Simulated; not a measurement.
Md XCIX, 3 electrons, occupied as [He] 2s1. Method: scalar-relativistic Kohn-Sham, r2SCAN, spin-polarised, spherical densities, finite nucleus; open shells are filled with parallel spins first (spin-orbit coupling, left out, can overturn this in heavy ions); meta-GGA in the generalised Kohn-Sham scheme; Fermi nuclear charge, rms radius 5.89 fm (estimated from 0.836 A^(1/3) + 0.57 fm); computed with a radial shooting solver on a logarithmic mesh with Libxc functionals.

Normalised radial functions P(r) = r R(r), r in bohr:

| r | 2s down |
|---|---|
| 0.0006575 | 1.2621 |
| 0.0007179 | 1.3307 |
| 0.0007903 | 1.4083 |
| 0.000863 | 1.4820 |
| 0.0009499 | 1.5650 |
| 0.001037 | 1.6433 |
| 0.001142 | 1.7308 |
| 0.001247 | 1.8127 |
| 0.001373 | 1.9033 |
| 0.001499 | 1.9871 |
| 0.00165 | 2.0787 |
| 0.001802 | 2.1620 |
| 0.001983 | 2.2512 |
| 0.002165 | 2.3304 |
| 0.002384 | 2.4127 |
| 0.002603 | 2.4830 |
| 0.002865 | 2.5524 |
| 0.003129 | 2.6075 |
| 0.003444 | 2.6560 |
| 0.003791 | 2.6899 |
| 0.00414 | 2.7055 |
| 0.004557 | 2.7026 |
| 0.004976 | 2.6789 |
| 0.005477 | 2.6267 |
| 0.005981 | 2.5514 |
| 0.006584 | 2.4358 |
| 0.00719 | 2.2960 |
| 0.007914 | 2.1032 |
| 0.008642 | 1.8871 |
| 0.009513 | 1.6058 |
| 0.01039 | 1.3051 |
| 0.01143 | 0.9297 |
| 0.01249 | 0.5432 |
| 0.01374 | 0.0781 |
| 0.01501 | -0.3837 |
| 0.01652 | -0.9192 |
| 0.01804 | -1.4303 |
| 0.01986 | -1.9977 |
| 0.02169 | -2.5135 |
| 0.02387 | -3.0544 |
| 0.02628 | -3.5527 |
| 0.02869 | -3.9540 |
| 0.03158 | -4.3116 |
| 0.03449 | -4.5499 |
| 0.03796 | -4.6975 |
| 0.04146 | -4.7213 |
| 0.04563 | -4.6222 |
| 0.04983 | -4.4205 |
| 0.05485 | -4.0922 |
| 0.0599 | -3.7098 |
| 0.06593 | -3.2297 |
| 0.072 | -2.7578 |
| 0.07925 | -2.2382 |
| 0.08654 | -1.7826 |
| 0.09526 | -1.3320 |
| 0.104 | -0.9769 |
| 0.1145 | -0.6618 |
| 0.125 | -0.4401 |
| 0.1376 | -0.2653 |
| 0.1503 | -0.1570 |
| 0.1654 | -0.0824 |

2s down (empty): eigenvalue -41064 eV, 1 radial node at r = 0.0140 bohr, <r> = 0.0478 bohr, 90 % of the charge inside 0.0748 bohr.

Cost: the calculation behind this took 0.07 s of wall time on one thread (processor not recorded).
